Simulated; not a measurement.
Two structures of C$_{2}$H$_{10}$AlN, closed shell, reached by relaxing down either side of one saddle point (PBE0-D4/def2-TZVP). Energies are electronic, without zero-point energy. Program: an electronic-structure code. Basis: def2-TZVPP and def2-QZVPP. Cores are frozen in the correlated methods. Extrapolation: Hartree–Fock as exp(−7.88 √X), correlation as X^−2.97. First:

Al1  (-0.444, -0.695, 1.059)
C2  (-1.258, 1.105, 1.065)
H3  (-1.241, -1.874, 0.306)
H4  (0.422, -1.120, 2.347)
H5  (1.767, 0.176, 0.096)
N6  (1.102, -0.494, -0.278)
C7  (0.688, -0.108, -1.635)
H8  (-2.034, 1.169, 1.836)
H9  (-1.743, 1.364, 0.118)
H10  (-0.534, 1.895, 1.294)
H11  (1.581, -1.389, -0.296)
H12  (0.211, 0.870, -1.592)
H13  (-0.046, -0.830, -1.991)
H14  (1.529, -0.069, -2.330)
(Å)

Second:

Al1  (-0.403, -1.286, 0.572)
C2  (-0.870, 1.785, 1.382)
H3  (-1.854, -1.160, -0.052)
H4  (-0.095, -1.677, 2.076)
H5  (-0.043, 1.517, 0.721)
N6  (0.976, -1.066, -0.515)
C7  (0.963, -0.718, -1.919)
H8  (-0.964, 1.054, 2.188)
H9  (-1.798, 1.826, 0.813)
H10  (-0.664, 2.761, 1.822)
H11  (1.915, -1.172, -0.160)
H12  (-0.069, -0.624, -2.267)
H13  (1.447, -1.479, -2.543)
H14  (1.460, 0.240, -2.119)
(Å)

**Question.** Which bonds change from the first to the second?

**Answer.** CH₅Al ([CH3][AlH2]) + CH₅N ([CH3][NH2]) → CH₆AlN ([CH3][NH][AlH2]) + CH₄; bonds formed: C2–H5; dative contacts that become bonds: Al1–N6; bonds broken: Al1–C2, H5–N6.

**Question.** Give the saddle point's structure and its height above each. (To be estimated.)

**Answer.** The calculation gives: 35.83 kcal/mol above the first and 31.18 kcal/mol above the second (CCSD(T) at an estimated basis limit (MP2 extrapolated from triple and quadruple zeta, plus CCSD(T) − MP2 in triple zeta)).
```
14
angstrom
Al -0.5336 -0.9083 0.8590
C -0.7507 1.2439 1.0914
H -1.8249 -1.4296 0.0942
H -0.0496 -1.4761 2.2614
H 0.2399 0.6110 0.3202
N 0.9003 -0.4143 -0.2949
C 0.8001 -0.4280 -1.7441
H -1.5765 0.9136 1.7443
H -1.2167 1.8748 0.3316
H -0.1060 1.8531 1.7285
H 1.8486 -0.5605 0.0247
H -0.2109 -0.1338 -2.0384
H 0.9820 -1.4212 -2.1689
H 1.4980 0.2752 -2.2090
```

No T1 diagnostic of these runs exceeds 0.012.

The step is the kind of exchange with an N–H group that builds nitride films in atomic layer and chemical vapour deposition.

Labels in which every atom is bracketed show which atoms are joined, not bond orders.

For scale, one of the runs: CCSD(T)/def2-TZVPP, 275 basis functions, launched by `dft run in.yaml --threads 4 --pin off --events-out ev --progress --plain --max-ram 9574MiB`. Hardware: 4 CPU threads of an Arm Neoverse V2, shared host. Wall time 2.6 min; peak host memory 7.4 GiB.
